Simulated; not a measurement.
`[NH2][SnH]([OH])[SiH2]F` + `O=CO` → `O=CO[SiH2]F` + `[NH2][SnH2][OH]`  (cleavage of the Si–Sn bond)

Computed with an electronic-structure code on PBE0-D4/def2-TZVP structures; ΔE is electronic, products minus reactants. CCSD(T)/CBS is the MP2 limit (def2-TZVPP, def2-QZVPP) plus CCSD(T) − MP2 in def2-TZVPP, frozen cores. This one scheme is used for every species. Functionals use def2-TZVPP. B3LYP here is the variant with VWN-RPA as its local correlation; programs differ in this. Elements past krypton have def2 core potentials. For Sn outer-core shells are correlated without core-valence functions, which leaves a few kJ/mol of doubt a bond. One conformer a species, not always the lowest.

| level | ΔE (eV) |
| --- | --- |
| r2SCAN-D4 | -0.71 |
| B3LYP | -0.72 |

Task: What does CCSD(T)/CBS give? (Best estimate.)

Result: the program gave: -0.77 eV. The listed levels differ from it by 0.06, 0.05 eV.

Largest T1 diagnostic among the species: 0.016.

In def2-TZVPP, CCSD(T) changes the Hartree–Fock value by +0.18 eV (the triples alone add +0.02 eV) and MP2 changes it by +0.16 eV. From PBE to PBE0 (25 % exact exchange), in def2-TZVPP and without D4, ΔE moves by −0.10 eV.

CCSD(T)/CBS has its own doubt, a few kJ/mol and more with outer-core shells, so smaller differences from it don't rank the levels.

Wall times of runs on species here (5 to 11 atoms): PBE0-D4/def2-TZVPP single point (4 runs), 1.6 to 5.5 s each; CCSD(T)/def2-QZVPP single point, 8 min. They ran on 2 threads of various AMD EPYC and Arm Neoverse processors. The hosts were shared with other jobs. The program was a development build.
